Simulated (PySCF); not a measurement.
The aim was a calculation of dichloromethane (CH$_{2}$Cl$_{2}$), singlet, geometry from GFN2-xTB with MP2/6-31G (PySCF).

Here is a job for PySCF.
```python
from pyscf import gto, scf, mp

mol = gto.M(
    atom='''
C 
Cl 1 1.771539
Cl 1 1.771539 2 111.221637
H  1 1.088825 3 108.387986 2 119.057560
H  1 1.088825 4 112.095011 3 -119.585360
''',
    basis='6-31g',
    charge=0,
    spin=0,
    verbose=3,
)

mf = scf.RHF(mol)
mf.kernel()

pt = mp.MP2(mf, frozen=22)
pt.kernel()
print('E(MP2) = %.10f' % pt.e_tot)
```

The log (banner, timings and long lists left out):

```
converged SCF energy = -957.918105675707
Traceback (most recent call last):
  File "input.py", line 21, in <module>
    pt.kernel()
  File "site-packages/pyscf/mp/mp2.py", line 627, in kernel
  File "site-packages/pyscf/mp/mp2.py", line 589, in dump_flags
  File "site-packages/pyscf/mp/mp2.py", line 556, in nocc
  File "site-packages/pyscf/mp/mp2.py", line 360, in get_nocc
AssertionError
```

Diagnose this run.

`frozen` counts orbitals, but it was given the number of core electrons, 22. The molecule has only 21 occupied orbitals, so none is left to correlate. The run stops with an error: `AssertionError`. Mend: give the number of core orbitals, or none as in the mended run.
```diff
-pt = mp.MP2(mf, frozen=22)
+pt = mp.MP2(mf)
 pt.kernel()
```
The mended run converges to -958.10212 Eh.
